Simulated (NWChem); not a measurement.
```
                           SMILES    formula       geometry optimised at
-  ------------------------------  ---------  --------------------------
A  [Zr]([CH3])([NH2])([NH2])[CH3]  C2H10N2Zr         PBE-D3(BJ)/def2-SVP
B                   C=C(F)[SiH2]O   C2H5FOSi  B3LYP/6-31G* (spherical d)
C                  [SiH2](CC#N)Cl  C2H4ClNSi               PBE0/def2-SVP
D                   [SiH3]/C=C\Cl   C2H5ClSi               PBE0/def2-SVP
```

Q: Rank by dipole moment, lowest first, as NWChem gives it at LRC-wPBEh/def2-SVP; def2 core potentials past Kr. Flexible species stand in one conformer each, which need not be the lowest.

A: B (0.25 D), D (1.37 D), A (1.63 D), C (4.18 D)
